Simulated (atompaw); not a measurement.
# How hard is this sulfur (S) PAW (atompaw) potential?

* Element: sulfur
* Generator: atompaw 4.2.0.5
* Type: PAW
* Functional: PBE
* Relativity: scalar-relativistic
* Frozen core: [Ne]
* Valence charge: 6
* Reference configuration: 3s2 3p3.75 (charge +0.25)
* Partial waves: 3s (bound): rc 1.45 bohr; 3s channel at 1.75 Ry: rc 1.25 bohr; 3p (bound): rc 1.45 bohr; 3p channel at 1.6 Ry: rc 1.45 bohr
* Local potential: troulliermartins scheme with l = 2 at 0 Ry, radius 1.15 bohr
* Core correction: smooth core density matched at 0.75 bohr
* Augmentation charge: sinc compensation charge, radius 1.30 bohr; PAW radius 1.45 bohr; waves and projectors: custom rrkj gramschmidtortho

The pseudo-atom Hamiltonian at the reference potential is diagonalised in spherical Bessel functions j_l(qr) that vanish at 20 bohr, with q² up to the cutoff. All-electron valence levels (Ry): 3s -1.4475, 3p -0.6837.

Q: How do the lowest levels (Ry) of each channel move with the cutoff, and are there ghosts?

A:

| cutoff (Ry) | s #1 | p #1 | d #1 | f #1 | Σ f·Δε (mRy) |
| --- | --- | --- | --- | --- | --- |
| 8 | -1.4101 | -0.6539 | 0.0221 | 0.0790 | 187.1 |
| 10 | -1.4280 | -0.6712 | 0.0217 | 0.0790 | 86.6 |
| 15 | -1.4442 | -0.6824 | 0.0212 | 0.0790 | 11.8 |
| 18 | -1.4469 | -0.6831 | 0.0209 | 0.0790 | 3.9 |
| 25 | -1.4473 | -0.6835 | 0.0206 | 0.0790 | 1.8 |
| 30 | -1.4473 | -0.6835 | 0.0204 | 0.0790 | 1.3 |
| 40 | -1.4475 | -0.6837 | 0.0201 | 0.0790 | 0.4 |
| 45 | -1.4475 | -0.6837 | 0.0201 | 0.0790 | 0.3 |
| 400 | -1.4476 | -0.6838 | 0.0198 | 0.0790 | 0.0 |

Result: no extra level below or beside the all-electron valence levels (s, p, d, f tested); 10 mRy is reached at 18 Ry and 1 mRy at 35 Ry.

The atompaw run behind this took 0.86 s on one thread (processor not recorded).
